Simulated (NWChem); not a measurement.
|  | SMILES | formula | geometry optimised at |
|---|---|---|---|
| A | [NH3]->[Ag][I] | AgNH3I | PBE0/def2-SVP |
| B | [NH3]->[Ag][Cl] | AgNH3Cl | PBE0/def2-SVP |
| C | [NH3]->[Ag][Br] | AgNH3Br | PBE0/def2-SVP |
| D | C[O][Cd][Cl] | CH3CdClO | PBE0/def2-SVP |

Task: Rank by vertical ionisation energy (ΔSCF), lowest first, as NWChem gives it at PBE0/def2-SVP; def2 core potentials past Kr. Flexible species stand in one conformer each, which need not be the lowest.

Result: A (8.19 eV), C (8.71 eV), B (9.06 eV), D (9.46 eV)
